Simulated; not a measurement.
Ionisation ladder of dysprosium, from Dy XXIII to Dy XLIV. Each ion is in the ground configuration listed by NIST, and IE = E(next ion) - E(this ion). All-electron calculation, Dirac Kohn-Sham, relativistic LDA (MacDonald-Vosko exchange, VWN5 correlation), spin-unpolarised, spherical densities, finite nucleus; open shells fill j = l - 1/2 first; Fermi nuclear charge, rms radius 5.2218 fm. Program: a radial shooting solver on a logarithmic mesh with Libxc functionals.

species	configuration	IE, Delta-SCF (eV)	-e(HOMO) (eV)	HOMO	<r> HOMO (bohr)	IE, NIST (eV)	kind	error (eV)
Dy XXIII	[Kr] 4d8	745.50	724.91	4d5/2	0.541	743	theory	+2.5
Dy XXIV	[Kr] 4d7	787.10	766.20	4d5/2	0.536	786	theory	+1.1
Dy XXV	[Kr] 4d6	829.34	808.12	4d5/2	0.530	827	theory	+2.3
Dy XXVI	[Kr] 4d5	872.19	850.66	4d5/2	0.525	872	theory	+0.2
Dy XXVII	[Kr] 4d4	925.64	903.57	4d3/2	0.513	924	theory	+1.6
Dy XXVIII	[Kr] 4d3	970.19	947.82	4d3/2	0.508	969	theory	+1.2
Dy XXIX	[Kr] 4d2	1015.3	992.66	4d3/2	0.503	1014	theory	+1.3
Dy XXX	[Kr] 4d1	1061.1	1038.1	4d3/2	0.498	1059	theory	+2.1
Dy XXXI	[Kr]	1232.9	1210.0	4p3/2	0.500	1232	theory	+0.9
Dy XXXII	[Ar] 3d10 4s2 4p5	1278.9	1255.9	4p3/2	0.497	1275	theory	+3.9
Dy XXXIII	[Ar] 3d10 4s2 4p4	1325.3	1302.1	4p3/2	0.493	1325	theory	+0.3
Dy XXXIV	[Ar] 3d10 4s2 4p3	1371.9	1348.6	4p3/2	0.490	1371	theory	+0.9
Dy XXXV	[Ar] 3d10 4s2 4p2	1473.4	1449.0	4p1/2	0.468	1468	theory	+5.4
Dy XXXVI	[Ar] 3d10 4s2 4p1	1522.3	1497.8	4p1/2	0.465	1520	theory	+2.3
Dy XXXVII	[Ar] 3d10 4s2	1646.5	1622.4	4s1/2	0.464	1638	theory	+8.5
Dy XXXVIII	[Ar] 3d10 4s1	1693.9	1670.5	4s1/2	0.461	1691.7	semi-emp.	+2.2
Dy XXXIX	[Ar] 3d10	2880.6	2826.2	3d5/2	0.207	2882	theory	-1.4
Dy XL	[Ar] 3d9	2990.3	2935.2	3d5/2	0.205	2987	theory	+3.3
Dy XLI	[Ar] 3d8	3101.6	3045.7	3d5/2	0.203	3098	theory	+3.6
Dy XLII	[Ar] 3d7	3214.3	3157.7	3d5/2	0.201	3217	theory	-2.7
Dy XLIII	[Ar] 3d6	3328.5	3271.1	3d5/2	0.200	3331	theory	-2.5
Dy XLIV	[Ar] 3d5	3444.1	3386.1	3d5/2	0.198	3445	theory	-0.9

Reference values: NIST Atomic Spectra Database (exp. = measured, semi-emp. = semi-empirical, theory = theoretical value adopted there). The ionisation energy per charge of the ion left behind rises most, in proportion, at Dy XXXIX ([Ar] 3d10), from 44.576 to 73.861 eV. Spin polarisation and multiplet splitting are left out, so open shells lie too high by an amount that depends on their filling.

Beside tabulated values, note that spin-unpolarised runs miss the spin-polarisation part of the exchange energy of open shells.

Cost: 23 timed runs behind this needed 0.06 to 0.09 s of wall time each (median 0.08 s), on one thread (processor not recorded).
